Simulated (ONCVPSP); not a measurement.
# Li: ONCV pseudisation with PBE, scalar-relativistic reference atom.

ONCVPSP 4.0.1 was run on this input:

```
# ATOM AND REFERENCE CONFIGURATION
# atsym  z   nc   nv     iexc    psfile
  Li 3.00    1    1        4      upf
#
#   n    l    f
    1    0    2.00
    2    0    1.00
#
# PSEUDOPOTENTIAL AND OPTIMIZATION
# lmax
    1
#
#   l,   rc,      ep,       ncon, nbas, qcut
    0    2.70    0.00    4    8    2.70
    1    2.30    0.13    3    7    3.00
#
# LOCAL POTENTIAL
# lloc, lpopt,  rc(5),   dvloc0
    4    5    2.00    3.00
#
# VANDERBILT-KLEINMAN-BYLANDER PROJECTORs
# l, nproj, debl
    0    2    0.70
    1    2    3.90
#
# MODEL CORE CHARGE
# icmod, fcfact, rcfact
    3    3.00    1.00
#
# LOG DERIVATIVE ANALYSIS
# epsh1, epsh2, depsh
   -2.00    5.00    0.02
#
# OUTPUT GRID
# rlmax, drl
    6.00    0.01
#
# TEST CONFIGURATIONS
# ncnf
    2
# nvcnf
#   n    l    f
    1
    2    0    0.50
#
    2
    2    0    0.00
    2    1    1.00
#
```

Command:

```bash
oncvpsp.x < Li.dat > Li.out
```

Output (shortened: citation, most of the input echo, consistency checks and plot data are left out):

```
ONCVPSP  (Optimized Norm-Conservinng Vanderbilt PSeudopotential)
scalar-relativistic version 4.0.1

#   n    l    f        energy (Ha)
    1    0    2.00    -1.9056244E+00
    2    0    1.00    -1.0562447E-01

Reference configufation results
  iterations    24
  all-electron total energy (Ha)   -7.45219754D+00

Begin loop to  construct optimized pseudo wave functions
and semi-local pseudopoentials for all angular momenta

   Wellstate for l =  0  n =  3
     eigenvalue =   0.5944
     asymptotic potential =   1.0944
     half-point radius =  4.8037

Calculating optimized projector #   1

 for l=   0

    Fraction of norm inside rc  0.250879
    Optimizing pswf for qcut=   2.69 a_B^-1,  ecut=   3.62 Ha
    Residual kinetic energy error=  4.23D-05 Ha

    Energy error per electron        Cutoff
         Ha          eV             Ha
         0.01000     0.27211        0.39
         0.00100     0.02721        2.06
         0.00010     0.00272        3.21
         0.00001     0.00027        9.86

Calculating optimized projector #   2

 for l=   0

    Fraction of norm inside rc  0.330225
    Optimizing pswf for qcut=   2.69 a_B^-1,  ecut=   3.62 Ha
    Residual kinetic energy error=  3.89D-04 Ha

    Energy error per electron        Cutoff
         Ha          eV             Ha
         0.01000     0.27211        2.43
         0.00100     0.02721        3.38
         0.00010     0.00272        4.40
         0.00001     0.00027       14.18

   Wellstate for l =  1  n =  2
     eigenvalue =   0.1300
     asymptotic potential =   0.6300
     half-point radius =  3.5823

   Wellstate for l =  1  n =  5
     eigenvalue =   4.0300
     asymptotic potential =   4.5300
     half-point radius =  3.7447

Calculating optimized projector #   1

 for l=   1

    Fraction of norm inside rc  0.464823
    Optimizing pswf for qcut=   3.00 a_B^-1,  ecut=   4.50 Ha
    Residual kinetic energy error=  1.58D-03 Ha

    Energy error per electron        Cutoff
         Ha          eV             Ha
         0.01000     0.27211        2.43
         0.00100     0.02721        5.36
         0.00010     0.00272       27.65
         0.00001     0.00027       46.23

Calculating optimized projector #   2

 for l=   1

    Fraction of norm inside rc  0.211812
    Optimizing pswf for qcut=   3.00 a_B^-1,  ecut=   4.50 Ha
    Residual kinetic energy error=  1.04D+00 Ha

    Energy error per electron        Cutoff
         Ha          eV             Ha
         0.01000     0.27211        9.69
         0.00100     0.02721       38.96
         0.00010     0.00272       65.22

Construct Vanderbilt / Kleinmman-Bylander projectors

B matrix Hermiticity error, ll=   0
   1   2    9.6293E-06

  Orthonormal projector coefficients -1.9439E+00  6.0605E-01

B matrix Hermiticity error, ll=   1
   1   2   -3.9953E-05

  Orthonormal projector coefficients -4.6136E+00 -1.6372E+00

Model core correction analysis
  based on d2Exc/dn_idn_j

d2excae - all-electron derivatives

   -5.026975D-02

d2excps - pseudofunction derivatives with no core correction

   -5.375997D-02

rms 2nd derivative error    3.490216E-03

rmatch, rhocmatch    1.6183    0.0397

Teter function model core charge with specified parameters

d2excps - pseudofunction derivatives with core correction

   -5.393855D-02

rms 2nd derivative error    3.668797E-03

Pseudoatom total energy   -0.191200

Diagnostic tests using Vanderbilt-Kleinman-Bylander pseudopotentials
  1 or more projectors used as specified by nproj input data

   l    rcore       rmatch      e in        delta e   norm test  slope test

   0   2.7070163   2.7892072  -0.1056245  -0.0000001   1.0000044   1.0000011
   0   2.7070163   2.7892072   0.5943755   0.0000001   1.0000347   1.0000347

   1   2.3032729   2.3732052   0.1300000  -0.0000876   0.9999452   0.9999452
   1   2.3032729   2.3732052   4.0300000  -0.0000725   0.9997791   0.9997791

 Testing for bound ghosts
   n   l    E NL Schr. Eq   E Basis Diag.   E Cutoff

   1   0       -0.105625       -0.098023     35.51

   2   1       -0.039986       -0.002783     41.62

 Testing for highly-localized positive-energy ghosts
       l    <radius>/rc     E Basis Diag.   E Cutoff

Test configuration 0

   n   l     f        eae           eps        diff
   1   0  2.0000   -1.90562444
   2   0  1.0000   -0.10562447   -0.10562455   -8.66D-08

    Total energies and differences
      AE_ref= -7.45219754D+00  AE_tst= -7.45219754D+00  dif=  0.00D+00
      PS_ref= -1.91200373D-01  PS_tst= -1.91200373D-01  dif= -1.94D-16
      PSP excitation error=  1.94D-16

Test configuration 1

   n   l     f        eae           eps        diff
   1   0  2.0000   -2.04910014
   2   0  0.5000   -0.19634943   -0.19505791    1.29D-03

    Total energies and differences
      AE_ref= -7.45219754D+00  AE_tst= -7.37691231D+00  dif=  7.53D-02
      PS_ref= -1.91200373D-01  PS_tst= -1.16113214D-01  dif=  7.51D-02
      PSP excitation error=  1.98D-04

Test configuration 2

psatom: WARNING lschvkbb convergence error n,l,iter=   2   1   2
ea(ii),et,emin,emax -1.745293E-01 -1.570764E-01 -1.570764E-01 -1.570764E-01
run_config: WARNING for fully non-local PS atom, stg. 2
 WARNING no output for configuration 3
```

The run took about 1.8 s on one core of a shared server CPU.
